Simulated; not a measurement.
A set of 12 reactions (redistribution), with CCSD(T)/CBS values in kJ/mol:

| reaction | ΔE |
| --- | --- |
| `O[SiH2]O[SiH2][SiH3]` + `BBC=C` → `BB[SiH2]O` + `C=CO[SiH2][SiH3]` | 206.0 |
| `[OH][Zr]([OH])([OH])[Cl]` + `[F][Ge]([F])([F])[c]1ccccc1` → `[OH][Zr]([OH])([Cl])[c]1ccccc1` + `[OH][Ge]([F])([F])[F]` | 137.3 |
| `OBCS[SiH3]` + `BC=C` → `BBO` + `C=CCS[SiH3]` | 80.5 |
| `F[SiH2][AlH2]` + `B[SiH]1[C@@H](F)[C@@H]1F` → `F[SiH](F)[AlH2]` + `B[Si@@H]1C[C@H]1F` | -255.5 |
| `O[SiH2][SiH](O)[SiH3]` + `F[Si]1(Cl)[CH2][AlH]1` → `F[Si]1([SiH3])[CH2][AlH]1` + `O[SiH2][SiH](O)Cl` | -10.1 |
| `CCO[SiH2]N` + `C[NH][AlH][Cl]` → `CCO[SiH2]Cl` + `C[NH][AlH][NH2]` | 38.1 |
| `[CH3][GeH]([F])[GeH3]` + `OC=[Se]` → `[GeH3][CH]=[Se]` + `[CH3][GeH]([OH])[F]` | -44.8 |
| `C=C[CH2][Al]([F])[Cl]` + `CO[SiH2]S[SiH2]F` → `C=C[CH2][Al]([F])[F]` + `CO[SiH2]S[SiH2]Cl` | 15.8 |
| `[NH2][Cd][O][SiH3]` + `[OH][AlH][AlH2]` → `[OH][Cd][O][SiH3]` + `[NH2][AlH][AlH2]` | 32.1 |
| `[NH2][Al]([OH])[SiH3]` + `C[O][GeH]([Cl])[O]C` → `C[O][GeH]([Cl])[O][SiH3]` + `[CH3][Al]([NH2])[OH]` | -193.0 |
| `C=C[CH2][Al]([F])[Cl]` + `C[Se]B(C)F` → `C[Se][Al]([F])[Cl]` + `C=CCB(C)F` | -47.6 |
| `B[SiH2]CN` + `FC[SiH](F)Cl` → `BC[SiH](F)Cl` + `NC[SiH2]F` | -305.2 |

Gas-phase electronic energies from the program, PBE0-D4/def2-TZVP geometries. CCSD(T)/CBS adds triple-zeta CCSD(T) − MP2 to the extrapolated MP2 energy (def2 sets, frozen cores). Functionals use def2-TZVPP. B3LYP here is the variant with VWN-RPA as its local correlation; programs differ in this. def2 core potentials past Kr. For Cd, Ge, Se, Zr outer-core shells are correlated without core-valence functions, which leaves a few kJ/mol of doubt a bond. Scalar relativity is left out up to krypton. One conformer a species, not always the lowest. Close contacts that the SMILES don't draw, and that count in the energies: H···B 1.34 Å in `BB[SiH2]O`.

Question: Give the mean, mean absolute and largest difference (level minus CCSD(T)/CBS, kJ/mol) for: PBE-D4, r2SCAN-D4, B3LYP-D4, ωB97M-V, B2PLYP, PBE, r2SCAN, B3LYP, HF/def2-TZVPP, MP2/def2-TZVPP, SCS-MP2/def2-TZVPP, CCSD/def2-TZVPP, SCS-MP2/def2-QZVPP, CCSD/CBS(def2). (An estimate is asked.)

Answer: the program gave:
```
             level  mean  mean absolute  largest
            PBE-D4   5.7           16.2    -49.1
         r2SCAN-D4   3.4            7.4     27.2
          B3LYP-D4   5.4            6.3     23.1
           ωB97M-V   3.0            4.2     15.0
            B2PLYP   3.2            3.4     10.6
               PBE   6.6           16.0    -48.7
            r2SCAN   3.6            7.6     27.1
             B3LYP   6.8            7.7     23.8
     HF/def2-TZVPP   8.4           13.8     98.8
    MP2/def2-TZVPP  -2.9            5.8    -15.1
SCS-MP2/def2-TZVPP  -0.6            5.0     17.4
   CCSD/def2-TZVPP   2.2            3.9     18.2
SCS-MP2/def2-QZVPP  -1.7            5.4     17.1
    CCSD/CBS(def2)   0.9            2.5     15.8
```

The largest T1 diagnostic in the set is 0.017, for `B[Si@@H]1C[C@H]1F` (customary mark 0.02).

CCSD(T)/CBS is a level of theory with its own doubt, and the functionals carry their triple-zeta basis error, so these figures describe this set and don't rank the functionals.

Wall times of runs on species here (5 to 17 atoms): PBE-D4/def2-TZVPP single point (47 runs), 1.2 to 15 s each on 2 to 4 threads, plus one NVIDIA H100 GPU for 6 of the runs; r2SCAN-D4/def2-TZVPP single point (47 runs), 2.1 to 12 s each on 2 to 4 threads, plus one NVIDIA H100 GPU for 6 of the runs; B97M-V/def2-TZVPP single point (34 runs), 4.3 to 22 s each on 2 to 4 threads, plus one NVIDIA H100 GPU for 2 of the runs; wB97M-V/def2-TZVPP single point (47 runs), 3 to 25 s each on 2 to 4 threads, plus one NVIDIA H100 GPU for 6 of the runs; PBE0-D4/def2-TZVP relaxation (47 runs), 6.5 s to 4.6 min each on 2 to 4 threads, plus one NVIDIA H100 GPU for 7 of the runs; PBE0-D4/def2-TZVP vibrational analysis (33 runs), 35 s to 5.4 min each on 2 to 4 threads, plus one NVIDIA H100 GPU for one of the runs. They ran on various AMD EPYC, Arm Neoverse and Intel Xeon processors (where recorded). Some hosts and some GPUs were shared, so the times are rough. The program was a development build.
